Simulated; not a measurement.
Fe2+, configuration [Ne] 3p6 3d6 4s2 (not the ground configuration). Calculated with a radial shooting solver on a logarithmic mesh with Libxc functionals: scalar-relativistic Kohn-Sham, exchange-only LDA, spin-unpolarised, spherical densities, point nucleus.

X-ray form factor f0, the Fourier transform of the density (f0(0) = 24):

sin(theta)/lambda (1/angstrom),f0 (electrons)
0.05,23.573
0.1,22.429
0.15,20.878
0.2,19.218
0.25,17.622
0.3,16.149
0.4,13.585
0.5,11.494
0.6,9.863
0.8,7.757
1,6.571
1.25,5.542
1.5,4.645
2,3.148

Time and hardware: the calculation behind this took 0.08 s on one thread (processor not recorded).
